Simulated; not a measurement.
Cost and result for the atomization energy of `[AsH2]/C=C1/CO1` (10 atoms, 10 bonds).

Cartesian coordinates in Å:
```
As 0.9406 0.0469 -2.0497
C 0.4256 0.5272 -0.2436
C -0.3623 -0.2617 0.4567
C -1.1242 -0.6884 1.5900
O -1.0113 -1.4306 0.3318
H 0.6799 1.4267 -2.6461
H 2.4208 0.3694 -1.8689
H 0.7700 1.4416 0.2216
H -0.6301 -1.1613 2.4333
H -2.1089 -0.2698 1.7748
```

Total charge 0; spin multiplicity 1. Correlated methods include outer-core shells of As, which these sets cover unevenly. Scalar relativity is left out up to krypton. The geometry is a stationary point of PBE0-D4/def2-TZVP. Program: an electronic-structure code. All runs use 4 threads of a server CPU on a shared host. Times are those of one run each, without the atoms' runs, and a repeat can differ threefold. Electronic energies, without spin–orbit coupling; frozen cores. CCSD(T)/CBS adds CCSD(T) − MP2 in def2-TZVPP to the MP2 limit, and its time is that of the two runs behind it. T1 = 0.013. With those shells the extrapolation isn't a true limit. B3LYP takes the VWN-RPA correlation (the form of Gaussian; ORCA's B3LYP/G). HSE06 is the plane-wave form, built on full-range PBE exchange.

CCSD(T)/CBS is a level of theory with its own doubt, some kJ/mol a heavy atom from the limit and from the frozen cores, so smaller differences don't rank the functionals.

| level | functions | wall time |
| --- | --- | --- |
| LDA (SPW92)/def2-TZVPP | 242 | 1.2 s |
| BLYP-D4/def2-TZVPP | 242 | 2.1 s |
| PBE-D4/def2-TZVPP (with forces) | 242 | 2.6 s |
| PBE0-D4/def2-TZVPP | 242 | 3 s |
| HSE06-D4/def2-TZVPP | 242 | 3.4 s |
| B3LYP-D4/def2-TZVPP (with forces) | 242 | 4.8 s |
| B2PLYP/def2-TZVPP | 242 | 5.5 s |
| B97M-V/def2-TZVPP | 242 | 9 s |
| CCSD(T)/def2-SVP | 113 | 9 s |
| ωB97M-V/def2-TZVPP (with forces) | 242 | 13 s |
| MP2/def2-QZVPP | 467 | 25 s |
| CCSD(T)/def2-TZVPP | 242 | 3.4 min |
| CCSD(T)/CBS(def2) | – | 3.8 min |

(1) What atomization energy does each give, and how far from CCSD(T)/CBS? (An estimate is asked.)

Results:

(1) The program gave:
```
                            level  atomization (kJ/mol)  difference from CCSD(T)/CBS  per bond
           LDA (SPW92)/def2-TZVPP                4440.6                        694.9      69.5
               BLYP-D4/def2-TZVPP                3795.0                         49.3       4.9
  PBE-D4/def2-TZVPP (with forces)                3909.3                        163.6      16.4
               PBE0-D4/def2-TZVPP                3796.5                         50.8       5.1
              HSE06-D4/def2-TZVPP                3798.7                         53.0       5.3
B3LYP-D4/def2-TZVPP (with forces)                3769.4                         23.7       2.4
                B2PLYP/def2-TZVPP                3720.9                        -24.8      -2.5
                B97M-V/def2-TZVPP                3787.7                         42.0       4.2
                 CCSD(T)/def2-SVP                3538.0                       -207.7     -20.8
 ωB97M-V/def2-TZVPP (with forces)                3768.7                         23.0       2.3
                   MP2/def2-QZVPP                3780.5                         34.8       3.5
               CCSD(T)/def2-TZVPP                3646.6                        -99.1      -9.9
                CCSD(T)/CBS(def2)                3745.7                          0.0       0.0
```

The D4 term adds +33.2 kJ/mol with B3LYP and +17.3 kJ/mol with PBE0; it sums over pairs of atoms, weighted by their polarisabilities, and B3LYP, whose exchange is more repulsive, gets the larger term. From BLYP to BHLYP (50 % exact exchange), in def2-TZVPP and without D4, the atomization energy moves by −167.3 kJ/mol: exact exchange takes away binding that semilocal exchange gives to molecules. In def2-TZVPP, CCSD(T) changes the Hartree–Fock value by +1099.8 kJ/mol (the triples alone add +79.2 kJ/mol) and MP2 by +1175.6 kJ/mol; breaking electron pairs costs correlation energy, which Hartree–Fock lacks.
